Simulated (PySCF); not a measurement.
Isomers of C6H8P2.

All values: CAM-B3LYP/def2-SVPD (PySCF) at GFN2-xTB geometries, gas phase, one conformer each. Core orbitals are frozen in the response; Δα² is half the sum of the squared differences of the principal polarisabilities.

Question: Rank by HOMO–LUMO gap, lowest first.
A. `[CH3:1][CH2:2][c:3]1[cH:4][p:5][cH:6][cH:7][p:8]1` with C1–C2–C3–C4 88°
B. `[PH2:1][c:2]1[cH:3][cH:4][cH:5][cH:6][c:7]1[PH2:8]` with H–P1–C2–C3 96° and 3°, C6–C7–P8–H 3° and 96°
C. `CC1=CP=CP=C1C`

Answer: A (6.63 eV), C (7.21 eV), B (7.91 eV).

Question: Rank by dipole moment, highest first.
A. `[CH3:1][CH2:2][c:3]1[cH:4][p:5][cH:6][cH:7][p:8]1` with C1–C2–C3–C4 88°
B. `[PH2:1][c:2]1[cH:3][cH:4][cH:5][cH:6][c:7]1[PH2:8]` with H–P1–C2–C3 96° and 3°, C6–C7–P8–H 3° and 96° (1,2-phenylenebisphosphine)
C. `Cc1pccpc1C`
D. `c1c(c(pcp1)C)C`
E. `[CH:1]#[C:2][CH2:3]/[P:4]=[P:5]\[CH2:6][CH:7]=[CH2:8]` with C2–C3–P4–P5 70°, P4–P5–C6–C7 90°, P5–C6–C7–C8 107°

Answer: D (2.24 D), E (1.98 D), B (1.48 D), C (0.94 D), A (0.62 D).

Question: Rank by polarisability anisotropy Δα, highest first.
A. `Cc1cpcpc1C`
B. `[PH2:1][c:2]1[cH:3][cH:4][cH:5][cH:6][c:7]1[PH2:8]` with H–P1–C2–C3 96° and 3°, C6–C7–P8–H 3° and 96°
C. `[CH:1]#[C:2][CH2:3]/[P:4]=[P:5]\[CH2:6][CH:7]=[CH2:8]` with C2–C3–P4–P5 70°, P4–P5–C6–C7 90°, P5–C6–C7–C8 107°

Answer: A (10.03 Å³), B (9.32 Å³), C (7.60 Å³).

All values together:

```csv
SMILES,μ (D),HOMO (eV),LUMO (eV),α (Å³),Δα (Å³)
Cc1pccpc1C,0.94,-7.77,-1.16,17.85,10.05
C#CC/P=P\CC=C,1.98,-8.14,-1.49,18.42,7.60
CCc1cpccp1,0.62,-7.89,-1.25,17.80,9.33
Cc1cpcpc1C,2.24,-8.02,-0.81,17.72,10.03
Pc1ccccc1P,1.48,-7.65,0.25,17.64,9.32
```

Conformers: `[CH:1]#[C:2][CH2:3]/[P:4]=[P:5]\[CH2:6][CH:7]=[CH2:8]` with C2–C3–P4–P5 70°, P4–P5–C6–C7 90°, P5–C6–C7–C8 107°; `[CH3:1][CH2:2][c:3]1[cH:4][p:5][cH:6][cH:7][p:8]1` with C1–C2–C3–C4 88°; `[PH2:1][c:2]1[cH:3][cH:4][cH:5][cH:6][c:7]1[PH2:8]` with H–P1–C2–C3 96° and 3°, C6–C7–P8–H 3° and 96°.

Time and hardware: 5 timed runs behind this (TDDFT CAM-B3LYP/def2-SVPD; inputs of 16 atoms) took 46 s to 4 min of wall time each (median 85 s), on one thread of various Arm Neoverse and Intel Xeon processors (where recorded). Some hosts were shared with other jobs.
